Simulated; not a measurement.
Reactions of BClFH3OSi, SMILES `O[SiH2]B(F)Cl`.

Computed with an electronic-structure code on PBE0-D4/def2-TZVP structures; ΔE is electronic, products minus reactants. CCSD(T)/CBS adds triple-zeta CCSD(T) − MP2 to the extrapolated MP2 energy (def2 sets, frozen cores). This one scheme is used for every species. No spin–orbit coupling; open shells (•) take unrestricted orbitals. For Se outer-core shells are correlated without core-valence functions, which leaves a few kJ/mol of doubt a bond. Scalar relativity is left out up to krypton. One conformer a species, not always the lowest.

Order these by ΔE at CCSD(T)/CBS, lowest first. (Estimate.)
A. `O[SiH2]B(F)Cl` + `CSB(C)O` → `CB(Cl)[SiH2]O` + `CSB(O)F`
B. `O[SiH2]B(F)Cl` + H₂O → `O[SiH2]B(O)F` + HCl
C. `O[SiH2]B(F)Cl` → `F[B]Cl`• + `O[SiH2]`•
D. `O[SiH2]B(F)Cl` + `OC(F)(F)F` → `FB(Cl)OC(F)(F)F` + `O[SiH3]`
E. `O[SiH2]B(F)Cl` + CH₄ → `CB(F)[SiH2]O` + HCl
F. `O[SiH2]B(F)Cl` + H₂Se → `FB(Cl)[SeH]` + `O[SiH3]`
G. `O[SiH2]B(F)Cl` + H–F → `O[SiH2]B(F)F` + HCl
H. `O[SiH2]B(F)Cl` + H–F → `FB(F)Cl` + `O[SiH3]`

H (-155.5 kJ/mol), D (-122.6 kJ/mol), F (-80.1 kJ/mol), G (-55.9 kJ/mol), B (-46.8 kJ/mol), A (+2.2 kJ/mol), E (+99.1 kJ/mol), C (+378.5 kJ/mol).

Largest T1 diagnostic: 0.015, for `F[B]Cl`•.

Wall times of runs on species here: PBE0-D4/def2-TZVP vibrational analysis (17 runs), 0.8 s to 3.2 min each. They ran on 2 to 4 threads of various AMD EPYC and Arm Neoverse processors (where recorded), plus one NVIDIA H100 GPU for one of the runs. Some shared hosts and GPUs; development build.
